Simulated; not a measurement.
In(Cl)3(NH3) (Cl₃H₃InN), SMILES N.[Cl][In]([Cl])[Cl] (of its parts, which are bonded in the computed structure), neutral, multiplicity 1.

The structure is a stationary point at B3LYP-D3(BJ)/def2-SVP. The structure was generated by enumeration; whether it is a known compound was not checked. The def2 effective core potentials stand for the cores of In; spin–orbit coupling is left out.

Two levels are set side by side: PBE/def2-SVPD and PBE0/def2-SVPD. Energy differences of separate SCF runs at the same geometry; the states with an electron removed or added have multiplicity 2 and 2. Differences are taken from unrounded values.

| quantity | PBE |
|---|---|
| vertical ionisation energy (eV) | 10.04 |
| vertical electron affinity (eV) | 0.86 |
| vertical singlet–triplet gap (eV) | 4.39 |

Problem. These are the PBE values. What does PBE0 give? (The exact figures need the calculation; the answer reports its results.)

Solution. 
```
quantity                            PBE0  PBE minus PBE0
---------------------------------  -----  --------------
vertical ionisation energy (eV)    10.68           -0.63
vertical electron affinity (eV)     0.69            0.17
vertical singlet–triplet gap (eV)   5.10           -0.71
```
